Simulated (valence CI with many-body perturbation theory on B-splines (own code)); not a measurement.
**Ds61+: one-electron terms**

Method: valence CI with perturbative core correlation (CI+MBPT): three valence electrons over a frozen Dirac-Fock core [Kr] 4d10, a basis of 7 s, 7 p, 7 d, 7 f, 4 g, 2 h functions for each j, with the one-electron correlation potential Σ1, the two-electron term Σ2, the three-electron term Σ3, Breit, model QED; selected CI, second order for the rest, scaled by the run's own slope (own B-spline code, finite nucleus).

No measured spectrum was set against this ion. As an estimate, large intervals hold to a few tenths of a per cent, small ones and those within an open d or f shell to about a per cent. The list stops below the first excitations out of the core. Only levels of the ground parity were solved; by the run's estimate the other parity begins above the list, which can be wrong where configurations are misplaced. The start configuration was taken from a lighter ion of the sequence.

These are the spectroscopic orbitals of the CI (the correlating ones are not listed), shaped by the core and the other valence electrons. h is the expectation value of the core's Dirac-Fock operator, without the valence repulsion; Σ1 is computed up to l = 3 at one energy for each symmetry, that of its lowest orbital but kept below the first core excitation, so for empty shells it is not the orbital's own correlation shift; Breit and QED include the response of the core.

```csv
Orbital,h (hartree),Σ1 (cm⁻¹),Breit (cm⁻¹),QED (cm⁻¹),⟨r⟩ (bohr)
5s1/2,-122.54,-23677,30612,21443,0.4001
6s1/2,-78.759,-8293,14986,10787,0.6234
7s1/2,-54.983,-4187,8538,6316,0.8920
5p1/2,-118.49,-23859,46147,4509,0.4008
6p1/2,-76.599,-8691,23646,2362,0.6259
7p1/2,-53.693,-4415,13308,1388,0.8991
5p3/2,-106.55,-15912,19501,4675,0.4486
6p3/2,-70.357,-6751,10472,2550,0.6831
7p3/2,-50.001,-3621,7364,1532,0.9668
5d3/2,-100.55,-17777,17471,-717,0.4457
6d3/2,-67.086,-7560,9639,-365,0.6868
7d3/2,-48.024,-4077,5835,-211,0.9774
5d5/2,-98.371,-16294,11750,146,0.4568
6d5/2,-65.909,-6997,6402,106,0.7000
7d5/2,-47.313,-3783,3960,72.9,0.9928
4f5/2,-151.09,-34262,15825,-3123,0.2272
5f5/2,-91.601,-18201,7334,-1092,0.4403
4f7/2,-149.49,-32373,6661,-1959,0.2311
5f7/2,-90.925,-17280,3395,-633,0.4445
5g7/2,-85.02,,592,-507,0.4107
5g9/2,-84.788,,-957,-310,0.4129
```

Among the shells of the start configuration 4f3, Σ1 is largest in size for 4f5/2, where it is 0.10 % of h.

Lowest root of each symmetry, sizes in configuration state functions:

```csv
J,Parity,Roots,Reference,Variational,Second order,Change by selected CI (cm⁻¹),Change by second order (cm⁻¹)
1/2,odd,3,56,2797,2657,-4900,0
3/2,odd,7,97,5137,4673,-4453,0
5/2,odd,8,114,6458,5941,-5389,0
7/2,odd,8,116,6668,9068,-3609,0
9/2,odd,8,104,6155,969,-2832,0
11/2,odd,6,82,5077,717,-2377,0
13/2,odd,4,51,3852,1243,-2999,0
15/2,odd,3,27,2264,279,-3144,0
17/2,odd,1,8,1209,295,-3320,0
```

Timing: the run behind this took 54 s (wall time) on one thread of Intel Xeon at 2.3 GHz. The host was shared with other jobs.
